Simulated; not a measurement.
`C[O][Ga]([SH])[O][SiH3]` and `C[O][Ga]([CH3])[SH]` differ in one atom or group.

PBE0-D4/def2-TZVP geometries, multiplicity 1. Each molecule was computed in one conformer, which needn't be the lowest.

Scalar relativity is left out up to krypton.

```tsv
property	`C[O][Ga]([SH])[O][SiH3]`
LUMO energy (PBE/def2-TZVPP) / eV	-1.96
HOMO energy (B3LYP/def2-TZVPP) / eV	-7.60
size of the dipole moment (PBE/def2-TZVPP) / D	1.16
HOMO energy (ωB97M-V/def2-TZVPP) / eV	-10.10
HOMO–LUMO gap (PBE/def2-TZVPP) / eV	4.54
LUMO energy (PBE0/def2-TZVPP) / eV	-1.02
```

Question: What does the change do to each property? (Best estimate.)

Answer: Computed: 
```json
{"property": "LUMO energy (PBE/def2-TZVPP) / eV", "`C[O][Ga]([CH3])[SH]`": "-1.15", "shift": "0.81"}
{"property": "HOMO energy (B3LYP/def2-TZVPP) / eV", "`C[O][Ga]([CH3])[SH]`": "-7.09", "shift": "0.51"}
{"property": "size of the dipole moment (PBE/def2-TZVPP) / D", "`C[O][Ga]([CH3])[SH]`": "2.08", "shift": "0.92"}
{"property": "HOMO energy (ωB97M-V/def2-TZVPP) / eV", "`C[O][Ga]([CH3])[SH]`": "-9.57", "shift": "0.53"}
{"property": "HOMO–LUMO gap (PBE/def2-TZVPP) / eV", "`C[O][Ga]([CH3])[SH]`": "4.88", "shift": "0.34"}
{"property": "LUMO energy (PBE0/def2-TZVPP) / eV", "`C[O][Ga]([CH3])[SH]`": "-0.37", "shift": "0.65"}
```

With PBE0 the HOMO rises by 0.51 eV and the LUMO rises by 0.65 eV, so the gap widens by about 0.14 eV. PBE moves the HOMO by 0.48 eV and ωB97M-V by 0.53 eV. Dipoles are sizes alone; their direction can turn.

B3LYP here is the variant with VWN-RPA as its local correlation; programs differ in this.

Positive LUMOs are unbound, so they and the gaps depend on the basis.

Wall-clock times of runs on species here (12 to 13 atoms): PBE0-D4/def2-TZVPP single point (2 runs), 3.8 to 18 s each; wB97M-V/def2-TZVPP single point (2 runs), 7 to 22 s each; B97M-V/def2-TZVPP single point, 16 s; PBE0-D4/def2-TZVP relaxation (2 runs), 37 s to 2.3 min each; PBE0-D4/def2-TZVP vibrational analysis, 3.4 min. They ran on one NVIDIA H100 GPU, with 2 threads of AMD EPYC 7R13 (where recorded). Some hosts and some GPUs were shared with other jobs. The program was a development build.
